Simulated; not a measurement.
B7C2⁻: single points at one geometry.

```yaml
crystal:
  periodic: [false, false, false]
  atoms:
    - {symbol: B, position_ang: [1.630028, -0.758077, -0.028660]}
    - {symbol: B, position_ang: [0.346175, 1.978116, 0.084835]}
    - {symbol: B, position_ang: [-1.930849, 0.379101, 0.011910]}
    - {symbol: B, position_ang: [-0.029615, -1.676324, -0.071317]}
    - {symbol: B, position_ang: [-0.275460, 0.434986, 0.017885]}
    - {symbol: B, position_ang: [-1.222406, 1.819861, 0.074680]}
    - {symbol: B, position_ang: [1.395475, 0.830279, 0.038340]}
    - {symbol: C, position_ang: [-1.237891, -0.857451, -0.039138]}
    - {symbol: C, position_ang: [1.324534, -2.150491, -0.088524]}
basis:
  gaussian: {orbitals: def2-TZVPD, initial_orbitals: start.molden}
total_charge: -1
correlation: {method: mp2}
scf: {omitted_lower_state_checks: [starts]}
output: {orbitals: {seedname: orbitals}}
```

The file start.molden holds the orbitals of an earlier run on this structure, at another level or in another basis.

```sh
$ dft run in.yaml --threads 4 --pin off --events-out ev --progress --plain --max-ram 4787MiB
```

Output, abridged:

```
Functional definition: HF
2046 factors; integrals over basis functions are off by at most 8.1e-4 eV
mean field evaluation 1: about -6757.4080 eV, gradient 2.6e1 eV
mean field evaluation 2: about -6758.3749 eV, gradient 1.0e0 eV
mean field evaluation 4: about -6758.7289 eV, gradient 2.2e-2 eV
mean field evaluation 8: about -6758.7289 eV, gradient 2.8e-6 eV
mean field -6758.72892226 eV, -248.3787066622 hartree, gradient 3.7e-6 eV, S^2 0.000000; 0 other end points of the search recorded, 0 dependent functions left out
9 core orbitals not correlated: weight in the atoms' cores, before any rotation towards them, 1.000 or more for the frozen orbitals, at most 0.000 for the correlated occupied ones
reference -6758.72892226 eV, -248.3787066622 hartree; 15, 15 occupied and 309, 309 virtual orbitals, 2046 factors
second order -27.27976049 eV of doubles, -0.00000000 eV of singles
Total energy: -6786.00868275 eV, -249.3812193692 hartree
Checks for a lower state left out: starts
```

Run time 9.5 s (4 threads of Arm Neoverse V2 on a shared host), peak host memory 1.1 GiB.

First input, but with `hamiltonian: {xc: pbe0, dispersion: d4}` and without the key `correlation` (abridged; 8 s):

```
Functional definition: PBE0
mean field -6796.80846984 eV, -249.7781042243 hartree, gradient 1.9e-5 eV, S^2 0.000000
Total energy: -6797.13497039 eV, -249.7901028981 hartree
Checks for a lower state left out: starts
```

As the first input, with `hamiltonian: {xc: {name: PBE-QIDH}}` and without the key `correlation`, `output` (abridged; 13 s):

```
Functional definition: PBE-QIDH
mean field -6784.70460086 eV, -249.3332952436 hartree, gradient 1.9e-6 eV, S^2 0.000000
9 core orbitals not correlated: weight in the atoms' cores, before any rotation towards them, 1.000 or more for the frozen orbitals, at most 0.000 for the correlated occupied ones
second order -31.59924242 eV of doubles, -0.00000000 eV of singles
Total energy: -6795.23769636 eV, -249.7203793637 hartree
Checks for a lower state left out: starts
```

As the first input, with `hamiltonian: {xc: pbe, dispersion: d4}`, `output: {forces: true, orbitals: {seedname: orbitals}}` and without the key `correlation` (abridged; 4.7 s):

```
Functional definition: PBE
mean field -6796.21276315 eV, -249.7562124073 hartree, gradient 1.3e-5 eV, S^2 0.000000
Total energy: -6796.59811343 eV, -249.7703737689 hartree
Atom 0 force    -0.306736     0.383452     0.015596 eV/Å
Atom 1 force    -0.002052    -0.060759    -0.002608 eV/Å
Atom 2 force     0.022836     0.261403     0.011128 eV/Å
Atom 3 force     0.023899     0.321839     0.013744 eV/Å
Atom 4 force     0.087924    -0.009942    -0.000182 eV/Å
Atom 5 force    -0.007927    -0.087278    -0.003693 eV/Å
Atom 6 force     0.000546    -0.039581    -0.001686 eV/Å
Atom 7 force    -0.055943    -0.247217    -0.010654 eV/Å
Atom 8 force     0.237452    -0.521918    -0.021646 eV/Å
Dipole moment:    -0.410625     0.181260     0.006813 e Å
Checks for a lower state left out: starts
```

First input, but with `gaussian: {orbitals: STO-3G}`, `hamiltonian: {xc: hf}` and without the key `correlation` (abridged; 0.15 s):

```
Functional definition: HF
mean field -6664.54018056 eV, -244.9173342482 hartree, gradient 6.6e-5 eV, S^2 0.000000
Total energy: -6664.54018056 eV, -244.9173342482 hartree
Checks for a lower state left out: starts
```

As the first input, with `hamiltonian: {xc: hse06, dispersion: d4}` and without the key `correlation` (abridged; 7 s):

```
Functional definition: HSE06
mean field -6796.38944447 eV, -249.7627053261 hartree, gradient 2.3e-5 eV, S^2 0.000000
Total energy: -6796.69571985 eV, -249.7739607385 hartree
Checks for a lower state left out: starts
```

As the first input, with `hamiltonian: {xc: r2scan, dispersion: d4}` and without the key `correlation` (abridged; 7.5 s):

```
Functional definition: r2SCAN
mean field -6801.98613086 eV, -249.9683797574 hartree, gradient 2.5e-5 eV, S^2 0.000000
Total energy: -6802.07411804 eV, -249.9716132265 hartree
Checks for a lower state left out: starts
```

Geometry: B3LYP-D4/def2-SVPD.

HSE06 is defined as in plane-wave codes, on full-range PBE exchange. Correlated methods freeze 9 core orbitals. At HF/STO-3G the highest occupied level of the charge -1 singlet lies above zero (up to 0.16 eV). In Hartree–Fock with STO-3G the lack of diffuse functions raises the level. The structure comes from a short search, and lower isomers may exist.
